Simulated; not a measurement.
The numbers below are computed, except where a source is named.
Ionisation ladder of nitrogen, from N I to N VII. Each ion is in the ground configuration listed by NIST, and IE = E(next ion) - E(this ion), with E = 0 for the bare nucleus. Code: a radial shooting solver on a logarithmic mesh with Libxc functionals. Model: scalar-relativistic Kohn-Sham, PBE, spin-polarised, spherical densities, finite nucleus; open shells are filled with parallel spins first; Fermi nuclear charge, rms radius 2.5582 fm.

species	configuration	E (hartree)	IE, Delta-SCF (eV)	<r> HOMO (bohr)	IE, NIST (eV)	kind	error (eV)
N I	[He] 2s2 2p3	-54.56778	14.904	1.43	14.534	exp.	+0.370
N II	[He] 2s2 2p2	-54.02007	30.078	1.25	29.601	semi-emp.	+0.477
N III	[He] 2s2 2p1	-52.91472	47.667	1.13	47.445	semi-emp.	+0.222
N IV	[He] 2s2	-51.16299	76.493	1.11	77.474	exp.	-0.980
N V	[He] 2s1	-48.35192	98.433	1.05	97.890	exp.	+0.543
N VI	[He]	-44.73458	551.23	0.227	552.07	theory	-0.8
N VII	1s1	-24.47719	666.06	0.215	667.05	theory	-1.0

Reference values: NIST Atomic Spectra Database (exp. = measured, semi-emp. = semi-empirical, theory = theoretical value adopted there). The ionisation energy per charge of the ion left behind rises most, in proportion, at N VI ([He]), from 19.687 to 91.872 eV. Against the entries that are not theoretical the mean signed error is +0.8 % and the largest +2.5 %. Open shells are spherical and high-spin; term and fine-structure splittings are not resolved.

Cost: 7 timed runs behind this took 0.03 to 0.08 s of wall time each (median 0.05 s), on one thread (processor not recorded).
